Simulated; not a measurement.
Compare A (`C[Si](O)(O)[SiH3]`) with its isomer B (`C[SiH](O)O[SiH3]`).

Computed with an electronic-structure code on PBE0-D4/def2-TZVP structures; ΔE is electronic, products minus reactants. CCSD(T)/CBS is the MP2 limit (def2-TZVPP, def2-QZVPP) plus CCSD(T) − MP2 in def2-TZVPP, frozen cores. Functionals use def2-TZVPP. One conformer a species, not always the lowest.

Task: Which is lower in electronic energy at CCSD(T)/CBS, and by how much? (Best estimate.)

Result: The calculation gave: B, by 27.0 kcal/mol.

Task: Give E(B) − E(A) in kcal/mol with PBE-D4, CCSD(T)/def2-TZVPP, LDA (SPW92), BLYP-D4, HF/def2-TZVPP, r2SCAN-D4, CCSD(T)/def2-SVP. (Best estimate.)

Result: Computed: PBE-D4 -20.0, CCSD(T)/def2-TZVPP -27.0, LDA (SPW92) -20.4, BLYP-D4 -24.8, HF/def2-TZVPP -34.3, r2SCAN-D4 -25.1, CCSD(T)/def2-SVP -26.2. None reverses the order clearly.

Task: Does the order hold for the free energy at 298.15 K (harmonic terms from PBE0-D4)? (Estimate.)

Result: the program gave: Yes: G(B) − G(A) = -28.3 kcal/mol, for one conformer each. Modes under 60 cm⁻¹, often nearly free rotors, make the harmonic entropy too high.

Largest T1 diagnostic: 0.012.

From PBE to PBE0 (25 % exact exchange), in def2-TZVPP and without D4, E(B) − E(A) moves by −2.5 kcal/mol. In def2-TZVPP, CCSD(T) changes the Hartree–Fock value by +7.2 kcal/mol (the triples alone add +1.0 kcal/mol) and MP2 changes it by +5.5 kcal/mol.

Wall times of runs on species here (13 atoms): BLYP-D4/def2-TZVPP single point (2 runs), 2 to 2.6 s each; r2SCAN-D4/def2-TZVPP single point (2 runs), 3.6 to 7 s each; MP2/def2-QZVPP single point (2 runs), 22 to 33 s each; CCSD(T)/def2-TZVPP single point (2 runs), 2.5 to 4.8 min each. They ran on 4 threads of Arm Neoverse V1 or Intel Xeon Platinum 8488C. The hosts were shared, and the program was a development build.
